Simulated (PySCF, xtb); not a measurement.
C3H3ClF4, SMILES F[C@H](CCl)C(F)(F)F. Other conformers were not sampled.

Harmonic wavenumbers (cm⁻¹) from GFN2-xTB run with xtb at its own minimum, in rising order: 35, 80, 142, 197, 240, 311, 381, 462, 504, 547, 640, 705, 813, 883, 998, 1064, 1082, 1089, 1143, 1197, 1221, 1263, 1275, 1402, 2900, 2992, 2998.

Question: What does r2SCAN-D4/def2-SVP (PySCF) give at its own minimum? (An estimate is asked for; the answer gives what the named calculation found.)

Answer: 46, 111, 170, 226, 264, 331, 417, 521, 552, 603, 684, 758, 849, 905, 1021, 1135, 1183, 1203, 1218, 1304, 1324, 1356, 1416, 1435, 3037, 3092, 3169. Paired by order, the mean absolute difference is 65 cm⁻¹ and the zero-point energies are 38.0 and 40.5 kcal/mol.
